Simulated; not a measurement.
All-electron atom: Ta+ in [Xe] 4f14 5d3 6s1.

Method: scalar-relativistic Kohn-Sham, PBEsol, spin-polarised, spherical densities, point nucleus; open shells are filled with parallel spins first (spin-orbit coupling, left out, can overturn this in heavy ions); computed with a radial shooting solver on a logarithmic mesh with Libxc functionals.

Energy parts (hartree):
| part | energy |
|---|---|
| total | -15599.6869 |
| kinetic | 17141.3783 |
| electron-nucleus | -38516.1779 |
| Hartree | 6085.4751 |
| exchange-correlation | -310.3624 |

Orbitals (lengths in bohr, moments of r in powers of bohr; r(max) is where P^2 peaks):
orbital	occ.	eigenvalue (hartree)	<r>	<1/r>	r(max)
1s up	1	-2475.210	0.01866	85.44	0.01168
1s down	1	-2475.209	0.01866	85.44	0.01168
2s up	1	-425.4891	0.07896	19.96	0.06686
2s down	1	-425.4849	0.07896	19.96	0.06686
2p up	3	-372.9233	0.07058	18.15	0.05477
2p down	3	-372.9199	0.07058	18.15	0.05477
3s up	1	-97.66041	0.2049	7.387	0.1887
3s down	1	-97.65926	0.2049	7.387	0.1887
3p up	3	-82.02922	0.2049	6.834	0.1866
3p down	3	-82.02791	0.2049	6.834	0.1866
3d up	5	-63.79025	0.1857	6.462	0.1519
3d down	5	-63.78764	0.1857	6.462	0.1519
4s up	1	-20.10420	0.4588	3.135	0.4289
4s down	1	-20.10082	0.4588	3.135	0.4289
4p up	3	-14.97656	0.4878	2.851	0.4496
4p down	3	-14.97328	0.4878	2.851	0.4496
4d up	5	-8.41665	0.5233	2.532	0.4615
4d down	5	-8.41251	0.5231	2.532	0.4615
5s up	1	-2.95947	1.103	1.209	0.9895
5s down	1	-2.91769	1.096	1.217	0.9865
5p up	3	-1.73264	1.300	1.008	1.128
5p down	3	-1.67336	1.286	1.020	1.121
4f up	7	-1.16921	0.6421	1.998	0.4411
4f down	7	-1.15850	0.6368	2.007	0.4409
6s up	1	-0.45707	2.998	0.4211	2.636
5d up	3	-0.41814	2.089	0.6224	1.586
5d down	0	-0.32507	2.067	0.6340	1.546

The highest occupied level is 5d up at -11.378 eV. Spin moment in Bohr magnetons: 4. Summed over all electrons, <r^2> = 53.22 bohr^2, which gives a Langevin (diamagnetic) susceptibility term of -42.1 x 10^-6 cm^3/mol. For comparison, the ionisation energy in NIST's Atomic Spectra Database is 16.2 eV (semi-empirical). In exact Kohn-Sham theory the highest level is minus the ionisation energy, but local and semilocal functionals leave it too shallow, through self-interaction and a potential that decays too fast; potentials with the right tail come closer.

Run time: the calculation behind this needed 0.32 s on one thread (processor not recorded).
